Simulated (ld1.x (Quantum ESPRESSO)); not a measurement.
## Logarithmic derivatives: americium (Am), RRKJ

* Element: americium (Am)
* Generator: ld1.x (Quantum ESPRESSO) 7.5
* Type: norm-conserving RRKJ (Kleinman–Bylander form)
* Functional: PBE
* Relativity: scalar-relativistic
* Frozen core: [Xe] 4f14 5d10 6s2
* Valence charge: 15
* Reference configuration: 5f7 6p6 6d0 7s2 7p0
* Partial waves: 6p (bound): rc 2.40 bohr; 6d (bound, empty): rc 3.55 bohr; 5f (bound): rc 1.10 bohr; 7s (bound): rc 3.00 bohr
* Local potential: the s channel
* Core correction: a·sin(br)/r model core inside 1.00 bohr
* rho0: 0.02

The phase is arctan(r·u′/u) with u = r·R(r), unwrapped; energies in Ry, scanned from -4 to 5 Ry. A pole is an energy at which the radial function vanishes at the test radius. The pseudo phase is shifted by a multiple of π to meet the all-electron one at the reference energy, and phase errors are pseudo minus all-electron; the curves can meet again beyond the range given. Levels narrower than the energy grid can be missing from the lists of poles. n/a: not evaluated, since a narrow level or a reset projector energy made the automatic matching unsafe.

```json
{"channel": "s", "radius (bohr)": "3.87", "reference energy (Ry)": "-0.28", "poles, all-electron": "0.63, 4.91", "poles, pseudo": "0.58, 3.04", "unbroken range about the reference energy with phases within 0.05 rad": "n/a", "phase error 1 Ry above the reference energy (rad)": "n/a"}
{"channel": "p", "radius (bohr)": "3.87", "reference energy (Ry)": "-1.68", "poles, all-electron": "-1.65, 1.70", "poles, pseudo": "-1.65, 2.31", "unbroken range about the reference energy with phases within 0.05 rad": "below -0.3", "phase error 1 Ry above the reference energy (rad)": "+0.016"}
{"channel": "d", "radius (bohr)": "3.87", "reference energy (Ry)": "-0.09", "poles, all-electron": "0.30, 3.44", "poles, pseudo": "0.31, 4.09", "unbroken range about the reference energy with phases within 0.05 rad": "below 1.0", "phase error 1 Ry above the reference energy (rad)": "+0.031"}
{"channel": "f", "radius (bohr)": "3.87", "reference energy (Ry)": "-0.19", "poles, all-electron": "-0.16, 2.27", "poles, pseudo": "-0.16, 3.12", "unbroken range about the reference energy with phases within 0.05 rad": "below 0.4", "phase error 1 Ry above the reference energy (rad)": "+0.274"}
```

Phases in the p channel:

```csv
E (Ry),all-electron,pseudo
-4.00,1.434,1.434
-3.52,1.424,1.424
-3.04,1.410,1.411
-2.56,1.391,1.391
-2.08,1.354,1.355
-1.60,-1.677,-1.675
-1.12,-1.812,-1.806
-0.64,-1.909,-1.892
-0.16,-2.163,-2.079
0.32,-3.492,-2.861
0.80,-4.437,-4.213
1.28,-4.632,-4.530
1.76,-4.721,-4.643
2.24,-4.788,-4.705
2.72,-4.865,-4.752
3.20,-5.013,-4.797
3.68,-5.694,-4.854
4.16,-7.379,-4.952
4.64,-7.662,-5.242
```

Cost: the run behind this needed 3.1 s of wall time on one thread (processor not recorded).
